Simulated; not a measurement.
Gas-phase electronic energies from the program, PBE0-D4/def2-TZVP geometries. CCSD(T)/CBS is the MP2 limit (def2-TZVPP, def2-QZVPP) plus CCSD(T) − MP2 in def2-TZVPP, frozen cores. One conformer a species, not always the lowest.

Consider the formal exchange of groups at a B–B bond: `BB(C)BCl` + `CCN` → `NCBCl` + `BB(C)C`.

`BB(C)BCl`:

Z-matrix (Å, degrees):
```
C
B 1 1.578
H 1 1.092 2 114.0
H 1 1.091 2 115.5 3 128.1
H 1 1.100 2 104.0 3 -114.8
B 2 1.665 1 118.7 3 35.7
B 2 1.635 1 123.6 3 -147.1
Cl 6 1.753 2 119.0 1 85.8
H 6 1.196 2 125.1 1 -93.8
H 7 1.200 2 122.2 1 -87.9
H 7 1.200 2 121.4 1 93.9
```

`CCN`:

Cartesian coordinates in Å:
```
C -1.065 0.089 -0.091
C 0.381 -0.120 -0.515
N 1.369 -0.044 0.548
H -1.747 0.017 -0.943
H -1.200 1.075 0.364
H -1.369 -0.662 0.645
H 0.651 0.619 -1.276
H 0.485 -1.097 -0.998
H 1.171 -0.736 1.262
H 1.326 0.860 1.004
```

`NCBCl`:

```xyz
9

N     1.087    0.111    0.791
C     0.005    0.542   -0.063
B    -0.743   -0.542   -0.879
Cl   -0.520   -2.246   -0.560
H     0.872   -0.765    1.247
H     1.305    0.794    1.502
H    -0.829    1.059    0.461
H     0.360    1.296   -0.781
H    -1.538   -0.248   -1.718
```

`BB(C)C`:

Z-matrix (Å, degrees):
```
C
B 1 1.574
H 1 1.092 2 116.2
H 1 1.101 2 105.3 3 -117.4
H 1 1.094 2 112.9 3 127.4
C 2 1.574 1 117.9 3 -157.0
B 2 1.652 1 121.0 3 23.0
H 6 1.101 2 105.3 1 85.5
H 6 1.092 2 116.2 1 -157.1
H 6 1.094 2 112.8 1 -29.7
H 7 1.202 2 122.3 1 86.1
H 7 1.202 2 122.3 1 -93.9
```

```tsv
species	CCSD(T)/CBS(def2) energy (Eh)
`BB(C)BCl`	-575.80799
`CCN`	-135.01652
`NCBCl`	-580.36274
`BB(C)C`	-130.47941
```

(1) Work out ΔE.

Largest T1 diagnostic among the species: 0.014.

## Answers

(1) ΔE = (-580.36274) + (-130.47941) − (-575.80799) − (-135.01652) = -0.01764 Eh = -11.1 kcal/mol.

From PBE to PBE0 (25 % exact exchange), in def2-TZVPP and without D4, ΔE moves by −1.0 kcal/mol. Leaving LDA and LC-ωPBE aside and taking each functional with its dispersion term where it has one, the values, not all of them listed here, spread over 2.9 kcal/mol, from ωB97M-V to revPBE-D4. LDA lies −2.0 kcal/mol from PBE without D4. At CCSD(T), def2-SVP lies +1.6 kcal/mol from the extrapolated value and def2-TZVPP +0.4 kcal/mol.

Wall times of runs on species here (9 to 12 atoms): revPBE-D4/def2-TZVPP single point (4 runs), 0.9 to 2.1 s each; LC-wPBE/def2-TZVPP single point (3 runs), 2.4 to 2.7 s each; CCSD(T)/def2-SVP single point (4 runs), 1.2 to 4.2 s each; wB97M-V/def2-TZVPP single point (4 runs), 4.1 to 12 s each; PBE0-D4/def2-TZVP relaxation (4 runs), 7.5 to 43 s each; PBE0-D4/def2-TZVP vibrational analysis (4 runs), 47 s to 2.4 min each. They ran on 2 to 4 threads of Arm Neoverse V2 (where recorded). Some hosts were shared, and the program was a development build.
